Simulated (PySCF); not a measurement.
A series of derivatives of CC1[SiH2][SiH2][SiH2]1

Parent skeleton `[CH3:1][CH:2]1[SiH2:3][SiH2:4][SiH2:5]1`; one hydrogen on atom 4 is replaced by X. Hydrogens on one atom are averaged.

Level of theory: geometry: GFN2-xTB, NMR shieldings at PBE0/pcSseg-1/GIAO, in PySCF 2.14.0 with density-fitted response routines (no relativistic terms, one averaged value for each set of equivalent atoms, one computed conformer, in vacuum).

Scale: 13C and 29Si and 1H vs TMS (reference shieldings calculated alike).

Parent (X = H): C1 21.7, C2 10.5, Si3/Si5 -47.5, Si4 -101.2, H(C1) 1.42, H(C2) 1.59, H(Si3)/H(Si5) 4.54, H(Si4) 4.18 ppm. Effects are Δδ = δ(X) − δ(H), positive for deshielding.

Question: Give Δδ (ppm) for X = SSiH3, CF=CF2, OH, NMe2, propynyl, nPr, Cl, vinyl, NH2.

Answer: 
| X | SMILES | C1 | C2 | Si3/Si5 | Si4 | H(C1) | H(C2) | H(Si3)/H(Si5) | H(Si4) |
| --- | --- | --- | --- | --- | --- | --- | --- | --- | --- |
| SSiH3 | C[C@H]1[SiH2][Si@@H](S[SiH3])[SiH2]1 | -1.2 | -4.1 | +5.4 | +83.7 | -0.01 | -0.20 | +0.11 | +1.62 |
| CF=CF2 | C[C@H]1[SiH2][Si@H](C(F)=C(F)F)[SiH2]1 | -0.9 | -1.6 | +7.2 | +46.8 | +0.03 | -0.01 | +0.17 | +1.04 |
| OH | C[C@H]1[SiH2][Si@H](O)[SiH2]1 | -0.4 | -10.0 | +4.4 | +123.2 | -0.10 | -0.48 | -0.02 | +2.28 |
| NMe2 | CN(C)[Si@H]1[SiH2][C@H](C)[SiH2]1 | -0.1 | -9.1 | +1.9 | +103.1 | -0.08 | -0.45 | +0.03 | +1.79 |
| propynyl | CC#C[Si@H]1[SiH2][C@H](C)[SiH2]1 | +0.1 | -1.1 | +4.6 | +22.3 | -0.01 | +0.02 | -0.01 | +0.97 |
| nPr | CCC[Si@H]1[SiH2][C@@H](C)[SiH2]1 | +0.3 | -2.8 | +1.7 | +56.8 | +0.01 | -0.10 | -0.09 | +0.40 |
| Cl | C[C@H]1[SiH2][Si@@H](Cl)[SiH2]1 | -0.5 | -5.5 | +11.5 | +100.3 | +0.07 | -0.35 | +0.11 | +1.99 |
| vinyl | C=C[Si@H]1[SiH2][C@H](C)[SiH2]1 | -0.1 | -3.0 | +3.8 | +47.7 | +0.01 | -0.10 | -0.01 | +0.97 |
| NH2 | C[C@H]1[SiH2][Si@@H](N)[SiH2]1 | +0.2 | -8.2 | +6.5 | +80.9 | +0.04 | -0.54 | -0.02 | +1.60 |

Question: Which position responds most, and to which substituents?

Answer: Si4: from +22.3 ppm with propynyl to +123.2 ppm with OH.

Run times: 10 timed runs behind this (PBE0/pcSseg-1 NMR shielding; inputs of 15 to 24 atoms) needed 19 s to 1.7 min of wall time each (median 72 s), on one thread of Arm Neoverse N1 or Arm Neoverse V1. The hosts were shared with other jobs.
